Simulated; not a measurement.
Program: an electronic-structure code. Geometries: PBE0-D4/def2-TZVP. ΔE: electronic, gas phase. CCSD(T)/CBS adds triple-zeta CCSD(T) − MP2 to the extrapolated MP2 energy (def2 sets, frozen cores). This one scheme is used for every species. DFT in def2-TZVPP. One conformer a species, not always the lowest.

Reaction (hydrogenolysis of the Si–Si bond): `CC[SiH](F)[SiH3]` + H₂ → `CC[SiH2]F` + SiH₄

`CC[SiH](F)[SiH3]`:

Z-matrix (Å, degrees):
```
C
C 1 1.527
H 1 1.092 2 111.3
H 1 1.093 2 111.4 3 -120.1
H 1 1.093 2 111.3 3 119.8
Si 2 1.866 1 113.7 3 -60.0
H 2 1.096 1 110.6 3 62.3
H 2 1.097 1 110.7 3 179.4
Si 6 2.346 2 112.6 1 178.9
F 6 1.612 2 108.7 1 58.6
H 6 1.491 2 109.8 1 -57.5
H 9 1.488 6 110.7 2 -58.1
H 9 1.487 6 111.3 2 -179.3
H 9 1.490 6 109.0 2 61.0
```

H₂:

Cartesian coordinates in Å:
```
H 0.068 -0.334 -0.152
H -0.068 0.334 0.152
```

`CC[SiH2]F`:

Z-matrix (Å, degrees):
```
C
C 1 1.527
H 1 1.092 2 111.3
H 1 1.093 2 111.5 3 120.1
H 1 1.093 2 111.4 3 -119.8
Si 2 1.859 1 114.0 3 60.3
H 2 1.097 1 110.7 3 -178.9
H 2 1.096 1 110.7 3 -61.9
F 6 1.606 2 109.3 1 -59.8
H 6 1.486 2 111.3 1 58.2
H 6 1.486 2 111.7 1 -178.5
```

SiH₄:

```xyz
5

Si    0.000    0.000    0.000
H     1.263    0.452   -0.636
H     0.097   -1.447    0.319
H    -1.132    0.226   -0.933
H    -0.228    0.768    1.250
```

Question: Is it downhill or uphill in electronic energy at CCSD(T)/CBS, and by how much? (Best estimate.)

Answer: Computed: Downhill: ΔE = -0.28 eV.

Question: What do these levels give: PBE-D4, revPBE-D4, r2SCAN0-D4, BLYP, RPA@PBE/def2-TZVPP, HF/CBS(def2)? (Best estimate.)

Answer: Computed: PBE-D4 -0.11, revPBE-D4 -0.09, r2SCAN0-D4 -0.26, BLYP -0.34, RPA@PBE/def2-TZVPP -0.36, HF/CBS(def2) -0.63 eV.

Largest T1 diagnostic among the species: 0.011.

In def2-TZVPP, CCSD(T) changes the Hartree–Fock value by +0.30 eV (the triples alone add +0.06 eV) and MP2 changes it by +0.29 eV. From r2SCAN to r2SCAN0 (25 % exact exchange), in def2-TZVPP and without D4, ΔE moves by −0.05 eV. Leaving LDA and LC-ωPBE aside and taking each functional with its dispersion term where it has one, the values, not all of them listed here, spread over 0.28 eV, from B2PLYP to revPBE-D4.

Wall-clock times of runs on species here (2 to 14 atoms): revPBE-D4/def2-TZVPP single point (4 runs), 0.1 to 2.8 s each on 2 to 4 threads; PBE0-D4/def2-TZVPP single point (4 runs), 0.05 to 4.7 s each on 2 to 4 threads; CCSD(T)/def2-TZVPP single point (4 runs), 0.1 s to 8 min each on 2 to 4 threads, plus one NVIDIA H100 GPU for one of the runs; PBE0-D4/def2-TZVP vibrational analysis (4 runs), 0.15 s to 4.4 min each on 2 to 4 threads, plus one NVIDIA H100 GPU for one of the runs. They ran on AMD EPYC 7R13 or Intel Xeon Platinum 8175M (where recorded). Some hosts and some GPUs were shared, so the times are rough. The program was a development build.
